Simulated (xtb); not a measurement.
B(H)(OH)(SMe) (CH5BOS), SMILES OBSC. All values are semi-empirical tight-binding results from xtb (GFN2-xTB unless named), good for trends rather than for accurate numbers. The structure is a stationary point at GFN2-xTB. The values are those of a single conformer.

Computed properties:
point group as xtb finds it: Cs
orbital gap: 4.60 eV
zero-point energy: 40.5 kcal/mol
G − E(el) at 298.15 K (modified RRHO): 22.4 kcal/mol
static polarisability (D4 model): 52.7 bohr³
solvation energy, GFN2-xTB/ALPB(water): -5.0 kcal/mol
solvation energy, GFN2-xTB/ALPB(benzene): -4.8 kcal/mol
